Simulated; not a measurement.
Input:
A basis named .json is the Basis Set Exchange file of that set.

Input:
```yaml
crystal:
  periodic: [false, false, false]
  atoms:
    - {symbol: C, position_ang: [-1.40200846, -0.06372100, -0.07884553]}
    - {symbol: C, position_ang: [-0.83433440, -1.40913212, -0.05532326]}
    - {symbol: C, position_ang: [0.49524471, -1.42546253, 0.01897867]}
    - {symbol: C, position_ang: [1.29915314, -0.11273744, 0.07200857]}
    - {symbol: S, position_ang: [0.10258685, 1.25806178, 0.01344965]}
    - {symbol: H, position_ang: [-1.94183446, 0.17935240, -0.99729568]}
    - {symbol: H, position_ang: [-2.04109697, 0.16848289, 0.77654600]}
    - {symbol: H, position_ang: [1.09880002, -2.33585798, 0.04717445]}
    - {symbol: H, position_ang: [1.89794005, -0.04271835, 0.98912731]}
    - {symbol: H, position_ang: [1.99647189, -0.03192885, -0.77165710]}
basis:
  gaussian:
    orbitals: cc-pV_Q+d_Z.json
hamiltonian:
  xc: pbe
total_charge: -1
magnetization: {spin_polarized: false}
correlation: {method: rpa, electrons: outside_noble_gas}
```

Problem. Predict the final energy.

Solution. -553.34090 Eh (RPA@PBE/cc-pV(Q+d)Z). The basis has 434 functions. The run takes around 90 core-seconds (rough).

It need not be the lowest isomer of its formula. Whether it binds its extra electron was not tested at this geometry.
